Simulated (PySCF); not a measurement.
H6AsGaO (SMILES [AsH3].[OH][GaH2]), singlet, geometry from GFN2-xTB (such geometries of metal compounds can be far from the true shape), atoms displaced at random by about 0.03 Å a coordinate; PySCF with PBE/STO-3G, gradient.

The PySCF input:
```python
from pyscf import gto, scf, dft

mol = gto.M(
    atom='''
Ga   -0.90280360   -0.04086452    1.01942613
H    -0.39403161   -1.09307344    2.01635628
H    -2.25293870   -0.03590735    0.18716823
O    -0.10964044    1.52890494    1.05112050
H     0.06843449    2.36549973    1.44560247
As    0.81148522   -0.40846364   -1.16027175
H     2.16419504    0.16611338   -0.82994730
H     0.52563500    0.80673071   -1.95931409
H     1.41223434   -1.13305016   -2.39108279
''',
    basis='sto-3g',
    verbose=4,
)

mf = dft.RKS(mol)
mf.xc = 'pbe'
mf.kernel()
g = mf.nuc_grad_method()
grad = g.kernel()
```

### Question
Write the output that PySCF gives for this input, abridged.

### Answer

```
PySCF version 2.14.0

[INPUT] verbose = 4
[INPUT] num. atoms = 9
[INPUT] num. electrons = 78
[INPUT] charge = 0
[INPUT] spin (= nelec alpha-beta = 2S) = 0
[INPUT] symmetry False subgroup None
[INPUT] Mole.unit = angstrom
[INPUT] Symbol           X                Y                Z      unit          X                Y                Z       unit  Magmom
[INPUT]  1 Ga    -0.902803600000  -0.040864520000   1.019426130000 AA   -1.706051548271  -0.077222751012   1.926436189925 Bohr   0.0
[INPUT]  2 H     -0.394031610000  -1.093073440000   2.016356280000 AA   -0.744611827321  -2.065609435636   3.810361138747 Bohr   0.0
[INPUT]  3 H     -2.252938700000  -0.035907350000   0.187168230000 AA   -4.257437118434  -0.067855057359   0.353696693920 Bohr   0.0
[INPUT]  4 O     -0.109640440000   1.528904940000   1.051120500000 AA   -0.207190403777   2.889211607095   1.986329868916 Bohr   0.0
[INPUT]  5 H      0.068434490000   2.365499730000   1.445602470000 AA    0.129322443574   4.470146637433   2.731792753295 Bohr   0.0
[INPUT]  6 As     0.811485220000  -0.408463640000  -1.160271750000 AA    1.533484819932  -0.771884411443  -2.192595837570 Bohr   0.0
[INPUT]  7 H      2.164195040000   0.166113380000  -0.829947300000 AA    4.089735905742   0.313908793826  -1.568373094822 Bohr   0.0
[INPUT]  8 H      0.525635000000   0.806730710000  -1.959314090000 AA    0.993306191486   1.524500098176  -3.702567022101 Bohr   0.0
[INPUT]  9 H      1.412234340000  -1.133050160000  -2.391082790000 AA    2.668736126306  -2.141154487795  -4.518491614261 Bohr   0.0

nuclear repulsion = 416.75657612281
number of shells = 25
number of NR pGTOs = 141
number of NR cGTOs = 47
basis = sto-3g
ecp = {}

******** <class 'pyscf.dft.rks.RKS'> ********
method = RKS
initial guess = minao
damping factor = 0
level_shift factor = 0
DIIS = <class 'pyscf.scf.diis.CDIIS'>
diis_start_cycle = 1
diis_space = 8
diis_damp = 0
SCF conv_tol = 1e-09
SCF conv_tol_grad = None
SCF max_cycles = 50
direct_scf = True
direct_scf_tol = 1e-13
XC library pyscf.dft.libxc version 7.1.2
    S. Lehtola, C. Steigemann, M. J. T. Oliveira, and M. A. L. Marques,  SoftwareX 7, 1–5 (2018)
XC functionals = pbe
    J. P. Perdew, K. Burke, and M. Ernzerhof,  Phys. Rev. Lett. 77, 3865 (1996)
    J. P. Perdew, K. Burke, and M. Ernzerhof,  Phys. Rev. Lett. 78, 1396 (1997)
    J. P. Perdew, K. Burke, and M. Ernzerhof,  Phys. Rev. Lett. 77, 3865 (1996)
    J. P. Perdew, K. Burke, and M. Ernzerhof,  Phys. Rev. Lett. 78, 1396 (1997)
radial grids:
    Treutler-Ahlrichs [JCP 102, 346 (1995); DOI:10.1063/1.469408] (M4) radial grids

becke partition: Becke, JCP 88, 2547 (1988); DOI:10.1063/1.454033
pruning grids: <function nwchem_prune>
grids dens level: 3
symmetrized grids: False
atomic radii adjust function: <function treutler_atomic_radii_adjust>
small_rho_cutoff = 0
Set gradient conv threshold to 3.16228e-05
Initial guess from minao.
tot grids = 114264
init E= -4184.99562457816
  HOMO = -0.560050132509963  LUMO = -0.424254867770513  gap/eV = 3.69518
cycle= 1 E= -4189.30980139555  delta_E= -4.31  |g|= 0.929  |ddm|= 3.21
  HOMO = 0.331303802285327  LUMO = 0.390795437065965  gap/eV = 1.61885
cycle= 2 E= -4142.69709607633  delta_E= 46.6  |g|= 6.89  |ddm|= 12.1
  HOMO = 0.144414679485388  LUMO = 0.171175783008063  gap/eV = 0.72821
cycle= 3 E= -4188.09830216487  delta_E= -45.4  |g|= 2.17  |ddm|= 11.7
  HOMO = 0.0546315026388857  LUMO = 0.0913194584265226  gap/eV = 0.99833
cycle= 4 E= -4189.61599777534  delta_E= -1.52  |g|= 0.424  |ddm|= 3.44
  HOMO = 0.0702636235719272  LUMO = 0.0812944881827283  gap/eV = 0.30017
cycle= 5 E= -4188.17326960738  delta_E= 1.44  |g|= 1.91  |ddm|= 4.25
  HOMO = 0.0897675164014083  LUMO = 0.0937235875306732  gap/eV = 0.10765
cycle= 6 E= -4187.83595935997  delta_E= 0.337  |g|= 2.25  |ddm|= 0.58
  HOMO = 0.0898606844501079  LUMO = 0.0938326695930984  gap/eV = 0.10808
cycle= 7 E= -4187.83599519761  delta_E= -3.58e-05  |g|= 2.26  |ddm|= 0.0134
  HOMO = 0.0717342425900107  LUMO = 0.075758524292675  gap/eV = 0.10951
cycle= 8 E= -4188.29447310161  delta_E= -0.458  |g|= 1.88  |ddm|= 1.81
  HOMO = 0.069016807527375  LUMO = 0.0730179705667015  gap/eV = 0.10888
cycle= 9 E= -4188.29674088532  delta_E= -0.00227  |g|=  1.8  |ddm|= 0.858
  HOMO = 0.0326134208314484  LUMO = 0.0461933091540062  gap/eV = 0.36953
cycle= 10 E= -4189.6485603247  delta_E= -1.35  |g|= 0.367  |ddm|= 3.78
  HOMO = 0.0618077100723269  LUMO = 0.0677208664243429  gap/eV = 0.16091
cycle= 11 E= -4188.32641127345  delta_E= 1.32  |g|= 1.75  |ddm|= 3.73
  HOMO = 0.0618321868828137  LUMO = 0.0682646509477032  gap/eV = 0.17504
cycle= 12 E= -4188.31570730858  delta_E= 0.0107  |g|= 1.76  |ddm|= 0.0411
  HOMO = -0.0325444975179938  LUMO = 0.0701189259021341  gap/eV = 2.79361
cycle= 13 E= -4189.5785199565  delta_E= -1.26  |g|= 0.491  |ddm|= 4.15
  HOMO = 0.0705348606692157  LUMO = 0.0720052655037577  gap/eV = 0.04001
cycle= 14 E= -4188.30010026072  delta_E= 1.28  |g|= 1.95  |ddm|= 4.06
  HOMO = 0.0818305260583406  LUMO = 0.0910710982230704  gap/eV = 0.25145
cycle= 15 E= -4187.84374739912  delta_E= 0.456  |g|= 2.25  |ddm|= 2.03
  HOMO = 0.0906846203405168  LUMO = 0.0978987825399653  gap/eV = 0.19631
cycle= 16 E= -4187.68327670927  delta_E= 0.16  |g|= 2.39  |ddm|= 0.586
  HOMO = 0.098876908002204  LUMO = 0.105013109478167  gap/eV = 0.16697
cycle= 17 E= -4187.5489006834  delta_E= 0.134  |g|= 2.55  |ddm|= 0.778
  HOMO = 0.101330034774087  LUMO = 0.107511743321629  gap/eV = 0.16821
cycle= 18 E= -4187.49711212158  delta_E= 0.0518  |g|=  2.6  |ddm|= 0.177
  HOMO = 0.0659849601643062  LUMO = 0.076769956923604  gap/eV = 0.29347
cycle= 19 E= -4189.22379762871  delta_E= -1.73  |g|= 1.19  |ddm|= 3.14
  HOMO = 0.0497918893890697  LUMO = 0.0577513239039175  gap/eV = 0.21659
cycle= 20 E= -4189.69419090458  delta_E= -0.47  |g|= 0.213  |ddm|= 2.14
  HOMO = 0.0772237781017762  LUMO = 0.0826250872199356  gap/eV = 0.14698
cycle= 21 E= -4188.05695338458  delta_E= 1.64  |g|= 1.99  |ddm|= 3.82
  HOMO = 0.0432996055368648  LUMO = 0.0636310216583072  gap/eV = 0.55325
cycle= 22 E= -4189.67634559669  delta_E= -1.62  |g|= 0.275  |ddm|= 4.07
  HOMO = 0.0621975135576692  LUMO = 0.0695233348554685  gap/eV = 0.19935
cycle= 23 E= -4188.26120432675  delta_E= 1.42  |g|=  1.8  |ddm|= 4.04
  HOMO = 0.0621774884345874  LUMO = 0.0694515202697777  gap/eV = 0.19794
cycle= 24 E= -4188.26253402159  delta_E= -0.00133  |g|=  1.8  |ddm|= 0.00569
  HOMO = 0.0621651883117823  LUMO = 0.0692129569649597  gap/eV = 0.19178
cycle= 25 E= -4188.26174956467  delta_E= 0.000784  |g|=  1.8  |ddm|= 0.0767
  HOMO = 0.0623724416223635  LUMO = 0.0697272199918401  gap/eV = 0.20013
cycle= 26 E= -4188.25133438832  delta_E= 0.0104  |g|=  1.8  |ddm|= 0.0354
  HOMO = 0.0619082327079474  LUMO = 0.0680331230862571  gap/eV = 0.16667
cycle= 27 E= -4188.26849478634  delta_E= -0.0172  |g|= 1.79  |ddm|= 0.0663
  HOMO = 0.0618144753823393  LUMO = 0.0677745209608406  gap/eV = 0.16218
cycle= 28 E= -4188.26866420606  delta_E= -0.000169  |g|= 1.79  |ddm|= 0.0231
  HOMO = 0.0575091601029762  LUMO = 0.07128167788066  gap/eV = 0.37477
cycle= 29 E= -4189.54960859241  delta_E= -1.28  |g|= 0.656  |ddm|= 3.61
  HOMO = 0.0579381063723119  LUMO = 0.0601413295448306  gap/eV = 0.05995
cycle= 30 E= -4188.54503886201  delta_E=    1  |g|= 1.79  |ddm|= 3.36
  HOMO = -0.152338677837962  LUMO = 0.0452633106795451  gap/eV = 5.37702
cycle= 31 E= -4189.33053288418  delta_E= -0.785  |g|= 0.794  |ddm|= 4.24
  HOMO = 0.0768055564309864  LUMO = 0.0833528079057548  gap/eV = 0.17816
cycle= 32 E= -4187.60788169174  delta_E= 1.72  |g|= 2.29  |ddm|= 4.56
  HOMO = 0.0665339548434382  LUMO = 0.0696351886727864  gap/eV = 0.08439
cycle= 33 E= -4188.48987636301  delta_E= -0.882  |g|= 1.94  |ddm|= 2.79
  HOMO = 0.0665229680418262  LUMO = 0.0697610057753941  gap/eV = 0.08811
cycle= 34 E= -4188.47421264186  delta_E= 0.0157  |g|= 1.94  |ddm|= 0.0694
  HOMO = 0.089765770264455  LUMO = 0.0936233402348933  gap/eV = 0.10497
cycle= 35 E= -4187.72908769071  delta_E= 0.745  |g|= 2.33  |ddm|= 1.71
  HOMO = 0.0402067427921675  LUMO = 0.0634454320029438  gap/eV = 0.63236
cycle= 36 E= -4189.70572038483  delta_E= -1.98  |g|= 0.124  |ddm|= 4.04
  HOMO = 0.0630104490679003  LUMO = 0.0716652327660021  gap/eV = 0.23551
cycle= 37 E= -4188.21558203959  delta_E= 1.49  |g|= 1.84  |ddm|= 3.98
  HOMO = 0.0608661702698478  LUMO = 0.0623006053052594  gap/eV = 0.03903
cycle= 38 E= -4189.55884018586  delta_E= -1.34  |g|= 0.665  |ddm|= 3.05
  HOMO = 0.0507045145948363  LUMO = 0.0591571494886902  gap/eV = 0.23001
cycle= 39 E= -4189.71408634386  delta_E= -0.155  |g|= 0.0436  |ddm|=  2.3
  HOMO = 0.0546562616998496  LUMO = 0.0584198202339007  gap/eV = 0.10241
cycle= 40 E= -4189.71288620658  delta_E= 0.0012  |g|= 0.0591  |ddm|= 1.18
  HOMO = 0.0516730794170236  LUMO = 0.0583410566989184  gap/eV = 0.18144
cycle= 41 E= -4189.71335870833  delta_E= -0.000473  |g|= 0.0743  |ddm|= 0.941
  HOMO = 0.0533086735866579  LUMO = 0.0586249672164113  gap/eV = 0.14466
cycle= 42 E= -4189.71500336426  delta_E= -0.00164  |g|= 0.0331  |ddm|= 0.211
  HOMO = 0.0543980689461052  LUMO = 0.058527924989853  gap/eV = 0.11238
cycle= 43 E= -4189.71522183928  delta_E= -0.000218  |g|= 0.0362  |ddm|= 0.428
  HOMO = 0.055456315083471  LUMO = 0.0584467212414938  gap/eV = 0.08137
cycle= 44 E= -4189.71514725901  delta_E= 7.46e-05  |g|= 0.0362  |ddm|= 0.228
  HOMO = 0.0560766256814012  LUMO = 0.0584551017876439  gap/eV = 0.06472
cycle= 45 E= -4189.71522783998  delta_E= -8.06e-05  |g|= 0.034  |ddm|= 0.0396
  HOMO = 0.0573466891804312  LUMO = 0.058378176077059  gap/eV = 0.02807
cycle= 46 E= -4189.71550846117  delta_E= -0.000281  |g|= 0.0236  |ddm|= 0.0923

WARN: HOMO 0.0581634805064674 == LUMO 0.0584911041278026

cycle= 47 E= -4189.71563999817  delta_E= -0.000132  |g|= 0.0148  |ddm|= 0.0243

WARN: HOMO 0.0584745715181624 == LUMO 0.0590526647556213

cycle= 48 E= -4188.42667259326  delta_E= 1.29  |g|= 1.72  |ddm|= 3.81

WARN: HOMO 0.0585025194446448 == LUMO 0.0593886629648213

cycle= 49 E= -4188.35376197158  delta_E= 0.0729  |g|= 1.72  |ddm|= 0.334

WARN: HOMO 0.0584433205695581 == LUMO 0.0594139891950238

cycle= 50 E= -4188.35484626623  delta_E= -0.00108  |g|= 1.71  |ddm|= 0.00756
SCF not converged.
SCF energy = -4188.35484626623

WARN: Ground state RKS not converged

******** <class 'pyscf.grad.rks.Gradients'> for <class 'pyscf.dft.rks.RKS'> ********
unit = Eh/Bohr
grid_response = False
--------------- RKS gradients ---------------
         x                y                z
0 Ga    -0.0013088083    -0.0922907969    -0.0379308751
1 H     0.0308866895    -0.0752703944     0.0546589934
2 H    -0.0849640532    -0.0136086344    -0.0599404285
3 O     0.0645094726     0.2147251883     0.0552671654
4 H     0.0131126140    -0.0701756299    -0.0567931202
5 As     0.0138094467     0.0432173243    -0.0159339799
6 H    -0.0038134624    -0.0013080212    -0.0061781451
7 H     0.0078516278    -0.0069206065     0.0074451831
8 H    -0.0400658664     0.0017148561     0.0595218946
----------------------------------------------
```

Convergence was not reached.
